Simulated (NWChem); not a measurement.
System: CH7BS; SMILES of its parts CB.S

Output (shortened):

```
             Northwest Computational Chemistry Package (NWChem) 7.3.0
             --------------------------------------------------------

                             Geometry "geometry" -> ""
                             -------------------------

 Output coordinates in angstroms (scale by  1.889725989 to convert to a.u.)

  No.       Tag          Charge          X              Y              Z
 ---- ---------------- ---------- -------------- -------------- --------------
    1 B                    5.0000    -0.77339800    -0.70911700     0.00000000
    2 H                    1.0000    -1.44853500    -0.61602400     1.01585900
    3 H                    1.0000    -1.44853500    -0.61602400    -1.01585900
    4 C                    6.0000     0.40651300    -1.78809600     0.00000000
    5 H                    1.0000     1.05443600    -1.74090000    -0.89253600
    6 H                    1.0000    -0.04629500    -2.79474700     0.00000000
    7 H                    1.0000     1.05443600    -1.74090000     0.89253600
    8 S                   16.0000    -0.00434300     1.17064500     0.00000000
    9 H                    1.0000     0.93266400     1.12201500     0.97728900
   10 H                    1.0000     0.93266400     1.12201500    -0.97728900

 Effective nuclear repulsion energy (a.u.)     101.6134963188

                              NWChem Property Module
                              ----------------------

                                 NWChem DFT Module
                                 -----------------

 Summary of "ao basis" -> "ao basis" (spherical)
 ------------------------------------------------------------------------------
       Tag                 Description            Shells   Functions and Types
 ---------------- ------------------------------  ------  ---------------------
 B                        aug-cc-pvdz                9       23   4s3p2d
 H                        aug-cc-pvdz                5        9   3s2p
 C                        aug-cc-pvdz                9       23   4s3p2d
 S                        aug-cc-pvdz               11       27   5s4p2d

            General Information
            -------------------
          SCF calculation type: DFT
          Wavefunction type:  closed shell.
          No. of atoms     :    10
          No. of electrons :    34
           Alpha electrons :    17
            Beta electrons :    17
          Charge           :     0
          Spin multiplicity:     1
          Use of symmetry is: off; symmetry adaption is: off
          Maximum number of iterations: 150
          AO basis - number of functions:   136
                     number of shells:    64
          Convergence on energy requested:  1.00D-06
          Convergence on density requested:  1.00D-05
          Convergence on gradient requested:  5.00D-04

              XC Information
              --------------
                         B3LYP Method XC Potential
                     Hartree-Fock (Exact) Exchange  0.200
                        Slater Exchange Functional  0.800 local
                    Becke 1988 Exchange Functional  0.720 non-local
              Lee-Yang-Parr Correlation Functional  0.810
                  VWN I RPA Correlation Functional  0.190 local

             Grid Information
             ----------------
          Grid used for XC integration:  medium
          Radial quadrature: Mura-Knowles
          Angular quadrature: Lebedev.
          Tag              B.-S. Rad. Rad. Pts. Rad. Cut. Ang. Pts.
          ---              ---------- --------- --------- ---------
          B                   0.85       49          14.0       434
          H                   0.35       45          15.0       434
          C                   0.70       49          14.0       434
          S                   1.00       88          15.0       590
          Grid pruning is: on
          Number of quadrature shells:   501
          Spatial weights used:  Erf1

      Superposition of Atomic Density Guess
      -------------------------------------

 Sum of atomic energies:        -463.17433086

      Non-variational initial energy
      ------------------------------

 Total energy =    -464.726844
 1-e energy   =    -836.832046
 2-e energy   =     270.491706
 HOMO         =      -0.353224
 LUMO         =       0.019309

   convergence    iter        energy       DeltaE   RMS-Dens  Diis-err
 ---------------- ----- ----------------- --------- --------- ---------
 d= 0,ls=0.0,diis     1   -465.3155102848 -5.67D+02  2.69D-02  4.01D-01
 d= 0,ls=0.0,diis     2   -465.3466712469 -3.12D-02  4.82D-03  1.59D-01
 d= 0,ls=0.0,diis     3   -465.3692303503 -2.26D-02  1.81D-03  3.26D-02
 d= 0,ls=0.0,diis     4   -465.3739698047 -4.74D-03  6.04D-04  1.21D-03
 d= 0,ls=0.0,diis     5   -465.3741702381 -2.00D-04  9.37D-05  3.23D-05
  Resetting Diis
 d= 0,ls=0.0,diis     6   -465.3741747075 -4.47D-06  2.93D-05  2.36D-06
 d= 0,ls=0.0,diis     7   -465.3741750498 -3.42D-07  1.12D-05  2.08D-07
 d= 0,ls=0.0,diis     8   -465.3741750445  5.34D-09  6.82D-06  2.43D-07

         Total DFT energy =     -465.374175044500
      One electron energy =     -839.621801682339
           Coulomb energy =      310.407171128782
    Exchange-Corr. energy =      -37.773040809713
 Nuclear repulsion energy =      101.613496318769

 Numeric. integr. density =       34.000005866319

                       DFT Final Molecular Orbital Analysis
                       ------------------------------------

 Vector   15  Occ=2.000000D+00  E=-3.120885D-01
              MO Center= -2.7D-01, -8.4D-02,  2.1D-09, r^2= 3.8D+00
   Bfn.  Coefficient  Atom+Function         Bfn.  Coefficient  Atom+Function
  ----- ------------  ---------------      ----- ------------  ---------------
     3      0.729933   1 B  s               101      0.430523   8 S  py
   104      0.352023   8 S  py               75     -0.334506   6 H  s
    25     -0.255351   2 H  s                34     -0.255351   3 H  s
     8     -0.245706   1 B  px               74     -0.208773   6 H  s
     5     -0.181569   1 B  px               24      0.161817   2 H  s

 Vector   16  Occ=2.000000D+00  E=-2.981529D-01
              MO Center= -2.0D-01, -9.6D-01, -4.8D-09, r^2= 2.7D+00
   Bfn.  Coefficient  Atom+Function         Bfn.  Coefficient  Atom+Function
  ----- ------------  ---------------      ----- ------------  ---------------
     8      0.377874   1 B  px                5      0.324536   1 B  px
    47      0.297293   4 C  py               46     -0.276031   4 C  px
     6     -0.224137   1 B  py               66     -0.221684   5 H  s
    84     -0.221684   7 H  s                75     -0.217964   6 H  s
     3      0.213356   1 B  s                44      0.180931   4 C  s

 Vector   17  Occ=2.000000D+00  E=-2.911923D-01
              MO Center= -8.3D-01, -7.4D-01,  3.1D-09, r^2= 2.6D+00
   Bfn.  Coefficient  Atom+Function         Bfn.  Coefficient  Atom+Function
  ----- ------------  ---------------      ----- ------------  ---------------
    10      0.566805   1 B  pz                7      0.369607   1 B  pz
    24      0.306132   2 H  s                33     -0.306132   3 H  s
    25     -0.275589   2 H  s                34      0.275589   3 H  s
    66      0.209583   5 H  s                84     -0.209583   7 H  s
    48     -0.168173   4 C  pz               65      0.154564   5 H  s

 Vector   18  Occ=0.000000D+00  E=-3.537718D-02
              MO Center=  1.1D+00,  1.2D+00, -2.9D-08, r^2= 8.3D+00
   Bfn.  Coefficient  Atom+Function         Bfn.  Coefficient  Atom+Function
  ----- ------------  ---------------      ----- ------------  ---------------
     4      1.590094   1 B  s               121     -0.836360   9 H  s
   130     -0.836360  10 H  s                95      0.415491   8 S  s
    96      0.388489   8 S  s               120     -0.359738   9 H  s
   129     -0.359738  10 H  s               106      0.320511   8 S  px
   103      0.317956   8 S  px               26     -0.264178   2 H  s

 Vector   19  Occ=0.000000D+00  E=-2.140517D-02
              MO Center=  6.3D-01,  1.1D+00,  2.4D-08, r^2= 5.1D+00
   Bfn.  Coefficient  Atom+Function         Bfn.  Coefficient  Atom+Function
  ----- ------------  ---------------      ----- ------------  ---------------
   121      1.404138   9 H  s               130     -1.404138  10 H  s
   108     -0.755393   8 S  pz              120      0.588013   9 H  s
   129     -0.588013  10 H  s               105     -0.572330   8 S  pz
    26      0.409079   2 H  s                35     -0.409079   3 H  s
   102     -0.372098   8 S  pz               13     -0.291257   1 B  pz

 Vector   20  Occ=0.000000D+00  E= 5.770616D-03
              MO Center=  3.4D-01, -1.2D+00, -1.2D-07, r^2= 1.7D+01
   Bfn.  Coefficient  Atom+Function         Bfn.  Coefficient  Atom+Function
  ----- ------------  ---------------      ----- ------------  ---------------
     4      5.746414   1 B  s                26     -1.567704   2 H  s
    35     -1.567705   3 H  s                96     -1.335794   8 S  s
    67     -1.064146   5 H  s                85     -1.064145   7 H  s
    76     -0.746043   6 H  s                53     -0.628234   4 C  py
   107      0.593503   8 S  py                3      0.544008   1 B  s

[...]

 DFT Linear Response polarizability / au
 Frequency  =       0.0773000 / au
 Wavelength =     589.4353558 / nm
              X              Y              Z
 -----------------------------------------------
 X      55.9701791      3.6390117     -0.0000000
 Y       3.6390908     67.8329124     -0.0000000
 Z      -0.0000000     -0.0000000     51.6292915
 -----------------------------------------------
 Eigenvalues =      54.9428450     68.8602465     51.6292915
 Isotropic   =      58.4774610
 Anisotropic =      15.8363429
 -----------------------------------------------

 Magnetic Dipole Response Matrix (nonzero elements):

 Exiting AOResponse driver routine
```

Level: B3LYP/aug-cc-pVDZ. Geometry: optimised at PBE0/def2-SVP.

### Question
Which NWChem input produces such a log?

### Answer
Several could match; the one computed here: the input that was run:
```
start job
memory heap 200 mb stack 900 mb global 1100 mb
geometry units angstroms noautosym nocenter noautoz
  B     -0.773398    -0.709117     0.000000
  H     -1.448535    -0.616024     1.015859
  H     -1.448535    -0.616024    -1.015859
  C      0.406513    -1.788096     0.000000
  H      1.054436    -1.740900    -0.892536
  H     -0.046295    -2.794747     0.000000
  H      1.054436    -1.740900     0.892536
  S     -0.004343     1.170645     0.000000
  H      0.932664     1.122015     0.977289
  H      0.932664     1.122015    -0.977289
end
basis spherical
  * library aug-cc-pvdz
end
dft
  xc b3lyp
  iterations 150
end
property
  response 1 0.0773
end
task dft property
```
